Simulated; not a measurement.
Values are calculated unless marked as measured or tabulated.
Bk2+, configuration [Rn] 5f9. Code: a radial shooting solver on a logarithmic mesh with Libxc functionals. Model: Dirac Kohn-Sham, PBE, spin-unpolarised, spherical densities, point nucleus; open shells fill j = l - 1/2 first.

Normalised radial functions P(r) = r R(r) (large component), r in bohr:

```
   r/bohr * 5d3/2, o 5f5/2 (the largest magnitude, 1.24, reaches the edge; | marks zero, & curves that meet)
0.0005156                             &
0.0006933                             &
0.0009321                             &
 0.001253                             &
 0.001685                             &
 0.002247                             &
 0.003021                             &
 0.004062                             &
 0.005461                             &
 0.007342                             &
 0.009872                             &
  0.01327                             o*
  0.01784                             o*
  0.02399                             o  *
    0.032                             o    *
  0.04302                             |o     *
  0.05784                             |o        *
  0.07776                             |  o        *
   0.1046                             |    o   *
   0.1406                             *       o
    0.189                  *          |          o
   0.2541             *               |         o
   0.3416                      *      |   o
   0.4556                       o     |           *
   0.6126             o               |                          *
   0.8236        o                    |                          *
    1.107         o                   |               *
    1.489              o              |     *
    2.002                    o        |*
    2.691                        o    *
    3.618                           o *
    4.864                            o*
```

5d3/2: eigenvalue -141.34 eV, 2 radial nodes at r = 0.142, 0.385 bohr, <r> = 0.775 bohr, 90 % of the charge inside 1.13 bohr. 5f5/2: eigenvalue -18.017 eV, 1 radial node at r = 0.390 bohr, <r> = 1.21 bohr, 90 % of the charge inside 1.97 bohr.

Timing: the calculation behind this took 0.31 s of wall time on one thread (processor not recorded).
